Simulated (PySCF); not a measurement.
A species of formula C8H6N2 has this rotational fingerprint, computed with CAM-B3LYP/def2-SVPD in PySCF (dipole) on a GFN2-xTB geometry, gas phase:

* Rotational constants: A = 3312, B = 1253, C = 909.2 MHz
* Dipole components: |μa| = 5.24 D, |μb| = 0.00 D, |μc| = 0.00 D
* Inertial defect: 0.00 u·Å²
* κ: -0.71

Question: Which structure is it? (One computed conformer of each.)
A. `C1=CC=C2C=NN=CC2=C1` (phthalazine)
B. `N#C[C@@]12CC=C[C@]1(C#N)C2`
C. 1,8-naphthyridine (`c1cnc2ncccc2c1`)
D. `[CH2:1]=[CH:2][c:3]1[cH:4][c:5]([C:6]#[N:7])[cH:8][cH:9][n:10]1` with C1–C2–C3–C4 180°

Answer: A. It is c1ccc2cnncc2c1, an asymmetric top, point group C2v. The candidates at the same level (rigid rotor, commonest isotopes):

| SMILES | A (MHz) | B (MHz) | C (MHz) | μa (D) | μb (D) | μc (D) | Δ (u·Å²) | point group | rotor |
| --- | --- | --- | --- | --- | --- | --- | --- | --- | --- |
| c1cnc2ncccc2c1 | 3235 | 1325 | 940.1 | 0.00 | 4.31 | 0.00 | 0.00 | C2v | asymmetric top |
| N#C[C@@]12CC=C[C@]1(C#N)C2 | 1697 | 1614 | 995.8 | 6.40 | 0.51 | 2.03 | -103.40 | – | asymmetric top |
| C=Cc1cc(C#N)ccn1 | 3395 | 853.4 | 682.0 | 2.61 | 0.82 | 0.00 | 0.00 | Cs | asymmetric top |
| c1ccc2cnncc2c1 | 3312 | 1253 | 909.2 | 5.24 | 0.00 | 0.00 | 0.00 | C2v | asymmetric top |

`N#C[C@@]12CC=C[C@]1(C#N)C2` has A 49 % too low; `C=Cc1cc(C#N)ccn1` has B 32 % too low; `c1cnc2ncccc2c1` has B 6 % too high. In the right answer the symmetry axis of this C2v structure is a, so μb and μc vanish by symmetry. No structure here is proved a minimum.

Timing: 4 timed runs behind this (TDDFT CAM-B3LYP/def2-SVPD; inputs of 16 atoms) took 54 to 81 s of wall time each, on one thread (processor not recorded).
